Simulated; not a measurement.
The numbers below are computed, except where a source is named.
Species: Ni14+. Configuration: [Ne] 3s2 3p2 (the NIST ground configuration). Level of theory: Dirac Kohn-Sham, LDA (Slater exchange, Perdew-Wang correlation), spin-unpolarised, spherical densities, finite nucleus; open shells fill j = l - 1/2 first; Fermi nuclear charge, rms radius 3.7757 fm (a radial shooting solver on a logarithmic mesh with Libxc functionals).

Normalised radial functions P(r) = r R(r) (large component), r in bohr:

r	2s1/2
0.001787	0.1643
0.002236	0.2020
0.002797	0.2475
0.0035	0.3020
0.004378	0.3666
0.005477	0.4420
0.006853	0.5285
0.008573	0.6252
0.01073	0.7294
0.01342	0.8357
0.01679	0.9353
0.021	1.0140
0.02628	1.0523
0.03287	1.0246
0.04113	0.9017
0.05145	0.6559
0.06386	0.2864
0.07989	-0.2275
0.09995	-0.8306
0.125	-1.4328
0.1564	-1.9080
0.1957	-2.1294
0.2448	-2.0265
0.3063	-1.6336
0.3832	-1.0929
0.4794	-0.5878
0.5998	-0.2433
0.7504	-0.0730
0.9388	-0.0148
1.175	-0.0018
1.469	-0.0001
1.838	0.0000

2s1/2: eigenvalue -1427.9 eV, 1 radial node at r = 0.0728 bohr, <r> = 0.243 bohr, 90 % of the charge inside 0.376 bohr.

Run time: the calculation behind this needed 0.06 s (wall time) on one thread (processor not recorded).
